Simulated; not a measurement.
Consider the substitution at a C–Al bond: `CO[CH2][AlH][OH]` + `O=CO` → `COCOC=O` + `[OH][AlH2]`.

Calculated with an electronic-structure code (gas phase, PBE0-D4/def2-TZVP geometries, no zero-point term in ΔE). CBS: MP2 limit from def2 TZ/QZ plus the TZ coupled-cluster correction, frozen cores. This one scheme is used for every species. DFT in def2-TZVPP. Each species was taken in one conformer, which may not be the lowest.

```
           species  LC-ωPBE energy (Eh)
`CO[CH2][AlH][OH]`           -473.21309
            `O=CO`           -189.73226
         `COCOC=O`           -343.52263
      `[OH][AlH2]`           -319.41181
```

Work out ΔE.

ΔE = (-343.52263) + (-319.41181) − (-473.21309) − (-189.73226) = 0.01091 Eh = +6.8 kcal/mol. CCSD(T)/CBS gives +7.1 kcal/mol.

Largest T1 diagnostic among the species: 0.016.

In def2-TZVPP, CCSD(T) changes the Hartree–Fock value by +4.3 kcal/mol (the triples alone add +0.2 kcal/mol) and MP2 changes it by +5.3 kcal/mol. At CCSD(T), def2-SVP lies −3.9 kcal/mol from the extrapolated value and def2-TZVPP −0.9 kcal/mol.

Wall times of runs on species here (5 to 12 atoms): LC-wPBE/def2-TZVPP single point (3 runs), 0.86 to 2.3 s each; PBE0-D4/def2-TZVP vibrational analysis (4 runs), 22 s to 3.2 min each. They ran on 2 to 4 threads of AMD EPYC or Intel Xeon Platinum 8581C (where recorded). Some hosts were shared, and the program was a development build.
